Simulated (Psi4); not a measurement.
Input for Psi4:
```
memory 2 GB

molecule mol {
1 1
O    -0.121965   -0.119431    1.327998
C    -0.007982   -0.010990    0.068806
C     0.073735    1.283612   -0.602300
C     0.048491   -1.253400   -0.695854
H    -0.322808    2.104262   -0.004943
H     0.332738   -2.096634   -0.068232
H    -0.402342    1.262464   -1.581957
H     1.130510    1.502235   -0.797786
H     0.692597   -1.168454   -1.569355
H    -0.955880   -1.466878   -1.079958
H    -0.184562    0.703124    1.854335
}

set {
  basis 6-31g*
  reference rks
}

energy('svwn')
print_variables()
```

Task: Estimate the number of basis functions that SVWN/6-31G* run with Psi4 returns for this input.

Result: 74

Task: Give the nuclear repulsion energy at the level SVWN/6-31G*.

Result: 129.2238 Eh

Task: Give the total energy at the level SVWN/6-31G*.

Result: -192.4361 Eh
